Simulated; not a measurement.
Bk71+, 26 electrons, occupied as [Ar] 3d8. All-electron calculation, Dirac Kohn-Sham, relativistic LDA (MacDonald-Vosko exchange, VWN5 correlation), spin-unpolarised, spherical densities, finite nucleus; open shells fill j = l - 1/2 first; Fermi nuclear charge, rms radius 5.82 fm (estimated from 0.836 A^(1/3) + 0.57 fm). Program: a radial shooting solver on a logarithmic mesh with Libxc functionals.

Normalised radial functions P(r) = r R(r) (large component), r in bohr:

```
   r/bohr * 3p1/2, o 3d3/2 (the largest magnitude, 2.97, reaches the edge; | marks zero, & curves that meet)
0.0007966                             o*
 0.001097                             o*
 0.001523                             o *
 0.002097                             o *
 0.002911                             o  *
 0.004009                             o    *
 0.005566                             o     *
 0.007665                             o        *
  0.01064                             |o         *
  0.01465                             | o           *
  0.02034                             |  o             *
  0.02801                             |     o         *
  0.03889                             |          &
  0.05355                            *|                o
  0.07434            *                |                       o
   0.1024  *                          |                          o
   0.1421    *                        |                      o
   0.1957               *             |            o
   0.2717                         *   |    o
   0.3741                            *|o
```

3p1/2: eigenvalue -10748.8 eV, 1 radial node at r = 0.0521 bohr, <r> = 0.124 bohr, 90 % of the charge inside 0.187 bohr. 3d3/2: eigenvalue -9016.7 eV, 0 radial nodes, <r> = 0.121 bohr, 90 % of the charge inside 0.186 bohr.

Time and hardware: the run behind this needed 0.06 s (wall time) on one thread (processor not recorded).
